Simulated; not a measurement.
`B[SiH]1CO1` + `SS` → `SS[SiH]1CO1` + BH₃ at 500 K and 1 bar (cleavage of the Si–B bond).

Isolated molecules relaxed with PBE0-D4/def2-TZVP; ΔE leaves out vibrations. CCSD(T)/CBS adds triple-zeta CCSD(T) − MP2 to the extrapolated MP2 energy (def2 sets, frozen cores). This one scheme is used for every species. Each species was taken in one conformer, which may not be the lowest.

```
      species  CCSD(T)/CBS energy (Eh)  H − E (kJ/mol)  S (J/(mol·K))
 `B[SiH]1CO1`               -430.04378           194.2          360.0
         `SS`               -796.74576            70.8          278.5
`SS[SiH]1CO1`              -1200.26782           179.6          412.1
          BH₃                -26.55200            86.8          208.8
```

H − E and S are ideal-gas, rigid-rotor, harmonic terms from PBE0-D4/def2-TZVP, for one conformer and one mirror image of each species. 1 Eh = 2625.50 kJ/mol, R = 8.31446 J/(mol·K).

Problem. By hand: ΔE, ΔH, ΔS and ΔG.

Solution. ΔE = (-1200.26782) + (-26.55200) − (-430.04378) − (-796.74576) = -0.03028 Eh = -79.5 kJ/mol. Δ(H − E) = 179.6 + 86.8 − 194.2 − 70.8 = 1.4, so ΔH = -78.1 kJ/mol. ΔS = 412.1 + 208.8 − 360.0 − 278.5 = -17.6 J/(mol·K). ΔG = -78.1 − 500 × (-17.6)/1000 = -69.3 kJ/mol.

Problem. By hand: the equilibrium constant, and the temperature at which ΔG would vanish if ΔH and ΔS stayed fixed.

Solution. log₁₀ K = −ΔG/(RT ln 10) = 7.2. ΔG = 0 at ΔH/ΔS = 4438 K, far beyond where these terms or the molecules hold.

ΔH outweighs TΔS. A doubt of 5 kJ/mol in ΔE shifts log₁₀ K by 0.5 here. Other conformers and mirror images would add mixing entropy, several J/(mol·K) or more a flexible species. These are equilibria of isolated gas molecules and say nothing of rates. Largest T1 diagnostic: 0.018 (customary marks: 0.02 for closed shells, 0.045 for open ones).

Wall-clock times of runs on species here (4 to 9 atoms): PBE0-D4/def2-TZVP relaxation (4 runs), 2 to 49 s each; PBE0-D4/def2-TZVP vibrational analysis (4 runs), 3.5 s to 2.8 min each. They ran on 2 to 4 threads of Arm Neoverse V2 (where recorded). Some hosts were shared with other jobs. The program was a development build.
